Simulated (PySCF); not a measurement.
Someone meant to run M06/STO-3G in PySCF on C6H17N2 (SMILES CN(C)CC[NH+](C)C), charge +1, singlet, geometry from GFN2-xTB.

PySCF was given this input:
```python
from pyscf import gto, scf, dft

mol = gto.Mole()
mol.atom = '''
    C     2.265369    0.314315    0.505858
    N     1.153469    0.230221   -0.430322
    C     1.601526    0.549348   -1.777795
    C     0.491182   -1.064624   -0.370624
    C    -0.516581   -1.162299    0.781406
    N    -1.600088   -0.133772    0.750072
    C    -1.106197    1.198599    1.150364
    C    -2.283622   -0.059750   -0.553239
    H     1.923382    0.106961    1.517716
    H     2.669992    1.323520    0.482164
    H     3.069429   -0.388978    0.257915
    H     2.349767   -0.158281   -2.152797
    H     0.751838    0.553901   -2.459364
    H     2.041399    1.544061   -1.770956
    H     1.208587   -1.888640   -0.229161
    H    -0.016283   -1.246528   -1.319139
    H     0.000467   -1.063616    1.736933
    H    -0.980957   -2.149877    0.741959
    H    -2.296612   -0.428636    1.443180
    H    -0.278082    1.464391    0.490641
    H    -0.750273    1.176038    2.177924
    H    -1.904756    1.932900    1.072054
    H    -2.568871   -1.054332   -0.891139
    H    -1.621752    0.398102   -1.284244
    H    -3.181000    0.550342   -0.467760
'''
mol.basis = 'sto-3g'
mol.charge = 1
mol.spin = 0
mol.verbose = 5
mol.build()

mf = dft.RKS(mol)
mf.XC = 'm06'
mf.kernel()
```

The log (banner, timings and long lists left out):

```
PySCF version 2.14.0

[INPUT] verbose = 5
[INPUT] max_memory = 4000
[INPUT] num. atoms = 25
[INPUT] num. electrons = 66
[INPUT] charge = 1
[INPUT] spin (= nelec alpha-beta = 2S) = 0
[INPUT] symmetry False subgroup None
[INPUT] Mole.unit = angstrom
[INPUT] Symbol           X                Y                Z      unit          X                Y                Z       unit  Magmom
[...]
[INPUT] ---------------- BASIS SET ----------------
[INPUT] l, kappa, [nprim/nctr], expnt,             c_1 c_2 ...
[INPUT] N
[...]
                                18.052312         0.53532814
                                4.8856602         0.44463454
[...]
                                0.8784966         0.39951283
                                0.2857144         0.70011547
[...]
                                0.8784966         0.60768372
                                0.2857144         0.39195739
[INPUT] C
[...]
                                13.045096         0.53532814
                                3.5305122         0.44463454
[...]
                                0.6834831         0.39951283
                                0.2222899         0.70011547
[...]
                                0.6834831         0.60768372
                                0.2222899         0.39195739
[INPUT] H
[...]
                                0.62391373        0.53532814
                                0.1688554         0.44463454

nuclear repulsion = 446.236774752574
number of shells = 41
number of NR pGTOs = 171
number of NR cGTOs = 57
basis = sto-3g
ecp = {}

******** <class 'pyscf.dft.rks.RKS'> ********
method = RKS
initial guess = minao
damping factor = 0
level_shift factor = 0
DIIS = <class 'pyscf.scf.diis.CDIIS'>
diis_start_cycle = 1
diis_space = 8
diis_damp = 0
SCF conv_tol = 1e-09
SCF conv_tol_grad = None
SCF max_cycles = 50
direct_scf = True
direct_scf_tol = 1e-13
XC library pyscf.dft.libxc version 7.1.2
    S. Lehtola, C. Steigemann, M. J. T. Oliveira, and M. A. L. Marques,  SoftwareX 7, 1–5 (2018)
XC functionals = LDA,VWN
    P. A. M. Dirac,  Math. Proc. Cambridge Philos. Soc. 26, 376 (1930)
    F. Bloch,  Z. Phys. 57, 545 (1929)
    S. H. Vosko, L. Wilk, and M. Nusair,  Can. J. Phys. 58, 1200 (1980)
radial grids:
    Treutler-Ahlrichs [JCP 102, 346 (1995); DOI:10.1063/1.469408] (M4) radial grids

becke partition: Becke, JCP 88, 2547 (1988); DOI:10.1063/1.454033
pruning grids: <function nwchem_prune>
grids dens level: 3
symmetrized grids: False
[...]
cycle= 8 E= -340.750448200906  delta_E= -5.39e-09  |g|= 2.41e-05  |ddm|= 0.000192
[...]
  mo_energy =
[-1.40802964e+01 -1.38048793e+01 -9.85244912e+00 -9.85075955e+00
 -9.82961764e+00 -9.80121451e+00 -9.74584266e+00 -9.74412665e+00
 -1.11456637e+00 -9.48951904e-01 -8.50201076e-01 -8.36385133e-01
 -7.89215149e-01 -7.31884501e-01 -7.18242054e-01 -6.80536734e-01
 -6.42876437e-01 -6.21034383e-01 -6.06600214e-01 -5.53514818e-01
 -5.32338698e-01 -5.22509592e-01 -5.16110565e-01 -5.08846887e-01
 -5.05674852e-01 -5.01156941e-01 -4.88712895e-01 -4.60708957e-01
 -4.45191881e-01 -4.23222664e-01 -4.14366077e-01 -4.08427443e-01
 -2.25784285e-01  6.19361425e-03  3.16494307e-02  4.05725887e-02
  4.14376642e-02  1.27372840e-01  1.54923991e-01  1.66454583e-01
  1.91903091e-01  1.95756317e-01  2.03719892e-01  2.07899188e-01
  2.17757390e-01  2.36960114e-01  2.39682487e-01  2.45709842e-01
  2.69003386e-01  2.73731565e-01  2.89379735e-01  2.96657997e-01
  3.04863901e-01  3.14823336e-01  3.26299951e-01  3.32730368e-01
  3.57451061e-01]
nelec by numeric integration = 65.99990585693052
E1 = -1336.7805777152432  E2 = 549.7933547615983  Ecoul = 599.0072980382093  Exc = -49.213943276611076
cycle= 9 E= -340.750448201071  delta_E= -1.66e-10  |g|= 4.14e-06  |ddm|= 3.55e-05
[...]
  mo_energy =
[-1.40802990e+01 -1.38048812e+01 -9.85245256e+00 -9.85076020e+00
 -9.82961879e+00 -9.80121359e+00 -9.74584214e+00 -9.74412621e+00
 -1.11456781e+00 -9.48952257e-01 -8.50202234e-01 -8.36386035e-01
 -7.89215885e-01 -7.31884307e-01 -7.18242446e-01 -6.80537675e-01
 -6.42876767e-01 -6.21035344e-01 -6.06600732e-01 -5.53515306e-01
 -5.32339007e-01 -5.22509868e-01 -5.16111067e-01 -5.08847170e-01
 -5.05675476e-01 -5.01157695e-01 -4.88713477e-01 -4.60708956e-01
 -4.45191657e-01 -4.23222231e-01 -4.14366016e-01 -4.08427219e-01
 -2.25784932e-01  6.19200840e-03  3.16482079e-02  4.05715697e-02
  4.14364767e-02  1.27372513e-01  1.54923223e-01  1.66454359e-01
  1.91902938e-01  1.95755670e-01  2.03719716e-01  2.07898411e-01
  2.17756705e-01  2.36959384e-01  2.39681796e-01  2.45709193e-01
  2.69003211e-01  2.73731508e-01  2.89379793e-01  2.96658175e-01
  3.04864169e-01  3.14823532e-01  3.26300223e-01  3.32730661e-01
  3.57451224e-01]
nelec by numeric integration = 65.99990585701227
E1 = -1336.7806226445514  E2 = 549.7933996909069  Ecoul = 599.0073453101264  Exc = -49.2139456192196
Extra cycle  E= -340.750448201071  delta_E= 4.55e-13  |g|= 4.98e-06  |ddm|= 1.19e-05
converged SCF energy = -340.750448201071
```

Task: Find the mistake and give the fix.

Result: The functional was set on a name that is no attribute, so the default LDA ran. The run ends without an error, but with the wrong result: -340.75045 Eh against -343.56447 Eh for the correct input (2.81 Eh). Signs: functional in use LDA,VWN in place of m06. Mend: mf.xc.
```diff
 mf = dft.RKS(mol)
-mf.XC = 'm06'
+mf.xc = 'm06'
 mf.kernel()
```
